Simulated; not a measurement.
cis-Pt(CN)2(PF3)2 (P₂PtC₂N₂F₆): single points at one geometry.

```yaml
crystal:
  periodic: [false, false, false]
  atoms:
    - {symbol: Pt, position_ang: [0.384494, 0.383710, -0.007052]}
    - {symbol: C, position_ang: [2.380652, 0.393747, 0.065575]}
    - {symbol: N, position_ang: [3.555187, 0.348091, 0.111908]}
    - {symbol: C, position_ang: [0.397425, 2.378173, -0.116497]}
    - {symbol: N, position_ang: [0.353158, 3.551759, -0.183586]}
    - {symbol: P, position_ang: [-1.877025, 0.596151, -0.100171]}
    - {symbol: F, position_ang: [-2.559344, 1.457698, 1.042038]}
    - {symbol: F, position_ang: [-2.781859, -0.714370, -0.041991]}
    - {symbol: F, position_ang: [-2.476505, 1.295088, -1.390772]}
    - {symbol: P, position_ang: [0.594442, -1.876195, 0.123413]}
    - {symbol: F, position_ang: [1.435477, -2.582074, -1.019797]}
    - {symbol: F, position_ang: [-0.719027, -2.778382, 0.103606]}
    - {symbol: F, position_ang: [1.312924, -2.453386, 1.413326]}
basis:
  gaussian: {orbitals: def2-TZVP, initial_orbitals: start.molden}
hamiltonian: {xc: pbe0, dispersion: d4}
scf: {omitted_lower_state_checks: [starts]}
output: {orbitals: {seedname: orbitals}}
```

The file start.molden holds the orbitals of an earlier run on this structure, at another level or in another basis.

```sh
$ dft run in.yaml --threads 6 --pin off --events-out ev --progress --plain --max-ram 7833MiB
```

Output, abridged:

```
Functional definition: PBE0
2584 factors; their error is unknown
mean field evaluation 1: about -43155.0017 eV, gradient 3.3e2 eV
mean field evaluation 2: about -43168.2977 eV, gradient 1.5e1 eV
mean field evaluation 4: about -43168.7766 eV, gradient 1.6e-3 eV
mean field evaluation 8: about -43168.9039 eV, gradient 1.9e-5 eV
mean field -43168.90391461 eV, -1586.4279579278 hartree, gradient 1.9e-5 eV, S^2 0.000000; 0 other end points of the search recorded, 0 dependent functions left out
reference -43168.90394543 eV, -1586.4279590606 hartree; 64, 64 occupied and 360, 360 virtual orbitals, 2584 factors
Total energy: -43169.40799594 eV, -1586.4464825752 hartree
Checks for a lower state left out: starts
```

It took 32 s on 6 threads of Intel Xeon on a shared host, peak host memory 2.3 GiB.

Geometry: PBE-D4/def2-SVP.

In the def2 sets Pt takes a core potential; there is no spin–orbit coupling.
